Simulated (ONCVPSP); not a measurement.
## PBE ONCV dataset for Am (Z = 95), fully relativistic all-electron reference.

ONCVPSP 4.0.1 input, shortened (lines: element, Z, core and valence counts, functional; n l f; lmax; l rc ep ncon nbas qcut; lloc lpopt rc5 dvloc0; l nproj debl; icmod fcfact rcfact), PBE, fully relativistic:

```
  Am 95.00   13    3        4      upf
    1    0    2.00
    2    0    2.00
    2    1    6.00
    3    0    2.00
    3    1    6.00
    3    2   10.00
    4    0    2.00
    4    1    6.00
    4    2   10.00
    4    3   14.00
    5    0    2.00
    5    1    6.00
    5    2   10.00
    5    3    7.00
    6    0    2.00
    6    1    6.00
    3
    0    2.35    0.00    4    7    5.60
    1    2.85    0.00    4    9    5.80
    2    2.65    0.43    4    8    4.30
    3    1.50    0.00    5   10   11.10
    4    5    1.20    6.00
    0    2    1.20
    1    2    2.80
    2    2    0.50
    3    2    2.20
    3    1.75    1.00
```

Open shells are filled in proportion to 2j + 1.

In the s channel the program set the typed energies aside and used -2.358, 0.050 Ha. In the p channel the program set the typed energies aside and used -1.246, 0.050 Ha (j = l + 1/2; the other j can differ). In the d channel the program set the typed energies aside and used 0.050, 0.550 Ha (j = l + 1/2; the other j can differ).

All-electron outer shells of the reference configuration (PBE, scalar-relativistic, ld1.x):

```
shell  level (eV)  outermost node (bohr)  outermost maximum (bohr)
   6p      -36.48                   0.83                      1.52
   5f      -16.05                   0.41                      0.96
```

Results:

```json
{
 "Cutoffs needed": "51 Ha and 57 Ha (the cutoffs (Ha) at which the residual kinetic energy of the hardest occupied pseudo-wave falls to 1 and 0.1 mHa per electron)",
 "Ghost test": "ghosts flagged at negative energy: s at -49.6 eV; GHOST(+) flagged for p3/2 at 44.6 eV, p1/2 at 70.1 eV; a true bound ghost makes a file unfit for plane-wave use",
 "Largest excitation error": "+33 meV (all-electron minus pseudo) for 5f6 6s2 6p6, out of 4 test configurations",
 "rms error of d²Exc/dni dnj": "9.11 mHa without and 7.92 mHa with the model core"
}
```

Generation and tests took about 7.9 s on one core of a shared server CPU.
